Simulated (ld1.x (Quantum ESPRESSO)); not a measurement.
## LDA (PZ) ultrasoft dataset for Ag (Z = 47), scalar-relativistic all-electron reference.

```
Element                 : Ag (Z = 47)
Generator               : ld1.x (Quantum ESPRESSO) 7.5
Type                    : ultrasoft
Functional              : LDA (PZ)
Relativity              : scalar-relativistic
Frozen core             : [Ar] 3d10 4s2
Valence charge          : 17
Reference configuration : 4p6 4d10 5s0.5 5p0 (charge +0.5)
Partial waves           : 5s (bound): rcut 1.95, rcutus 2.05 bohr; 5s channel at 0.4 Ry: rcut 1.95, rcutus 2.05 bohr; 4p (bound): rcut 0.30, rcutus 0.40 bohr; 5p (bound, empty): rcut 0.30, rcutus 0.40 bohr; 4d (bound): rcut 1.40, rcutus 1.70 bohr; 4d channel at 4.05 Ry: rcut 1.40, rcutus 1.70 bohr
Local potential         : all-electron potential smoothed inside 0.60 bohr (lloc = -1)
Core correction         : a·sin(br)/r model core, default radius (core density twice the valence density)
Augmentation charge     : built from norm-conserving waves at rcut, not smoothed further
```

All-electron outer shells of the reference configuration (LDA (PZ), scalar-relativistic, ld1.x):

```csv
shell,level (eV),outermost node (bohr),outermost maximum (bohr)
4s,-99.05,0.44,0.82
4p,-62.65,0.44,0.87
4d,-11.63,0.43,1.04
5s,-8.07,1.11,2.43
5p,-3.50,1.25,3.24
```

(1) Does the generator finish with these settings?

## Answers

(1) No. ld1.x (Quantum ESPRESSO) 7.5 stopped with "compute_chi: chi too large beyond r_c": the function χ = (ε − T − V_loc)φ does not vanish beyond the cutoff radius. The 4p radius of 0.30 bohr lies inside the outermost node of the all-electron wave at 0.44 bohr.

Time and hardware: the run behind this lasted 0.78 s of wall time on one thread (processor not recorded).
